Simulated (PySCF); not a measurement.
How PBE and PBE0 compare on the dipole moment of molecules with a metal or metalloid centre.

Values in D, from PySCF. Where two bases are given, the first is that of PBE. PBE0 is a level with its own limits.

| system | basis | PBE | PBE0 | PBE − PBE0 |
|---|---|---|---|---|
| Mg(NH2)(SMe) singlet | def2-TZVP | 1.73 | 1.80 | -0.07 |
| Al(H)(Me)2(NH3) singlet | def2-TZVP | 5.04 | 5.11 | -0.07 |
| In(F)2(OH)(SH2) singlet | def2-TZVP | 3.51 | 3.56 | -0.06 |
| Al2(mu-Br)2(Me)4 singlet | def2-SVP | 0.00 | 0.00 | 0.00 |
| tetrasilane singlet | def2-TZVP | 0.10 | 0.10 | -0.01 |
| Al(Et)2(NH2) singlet | def2-SVP | 1.18 | 1.10 | 0.08 |
| Sn(Me)(NH2) singlet | def2-TZVP | 0.75 | 0.59 | 0.16 |
| Ga(GeH3)(OMe)2 singlet | def2-TZVP | 1.60 | 1.69 | -0.09 |
| Al(H)2(OSiH3) singlet | def2-TZVP | 0.40 | 0.42 | -0.02 |
| Ga(OH)3(SH2) singlet | def2-TZVP | 1.51 | 1.54 | -0.03 |
| In(H)(F)2(OH2) singlet | def2-TZVP | 1.91 | 2.03 | -0.12 |
| In(Br)(Et)2 singlet | def2-TZVP | 3.55 | 3.66 | -0.11 |
| Ga(F)(Br)(NH2) singlet | def2-TZVP | 2.83 | 2.85 | -0.02 |
| Si(H)2(Vi)(OEt) singlet | def2-TZVP | 1.31 | 1.37 | -0.05 |
| Si(F)(Cl)(OH)(NH2) singlet | def2-TZVP | 3.09 | 3.16 | -0.08 |
| In(Me)2(OH)(OH2) singlet | def2-TZVP | 0.77 | 0.86 | -0.09 |
| hexachlorodisilane singlet | def2-TZVP | 0.00 | 0.00 | 0.00 |
| Ga(Et)3 singlet | def2-SVP | 0.08 | 0.08 | 0.01 |
| Ga2(mu-NH2)2(F)4 singlet | def2-TZVP | 0.00 | 0.00 | 0.00 |
| In(H)(OH)2(HOMe) singlet | def2-TZVP | 1.57 | 1.66 | -0.09 |
| Si(H)3(NHMe) singlet | def2-TZVP | 1.27 | 1.25 | 0.03 |
| Al2(mu-Br)2(Br)4 singlet | def2-TZVP | 0.01 | 0.01 | 0.00 |
| boroxine singlet | def2-TZVP | 0.00 | 0.00 | 0.00 |
| Ga(H)(Cl)(OH) singlet | def2-TZVP | 2.86 | 3.02 | -0.16 |

The mean difference from PBE0 is -0.03 D (median -0.03) and the mean absolute one 0.06 D (median 0.06); PBE lies above in 5 and below in 19 of 24 cases. It is closest for boroxine singlet (0.00), hexachlorodisilane singlet (0.00), Ga2(mu-NH2)2(F)4 singlet (0.00) and furthest off for Sn(Me)(NH2) singlet (0.16), Ga(H)(Cl)(OH) singlet (-0.16), In(H)(F)2(OH2) singlet (-0.12).
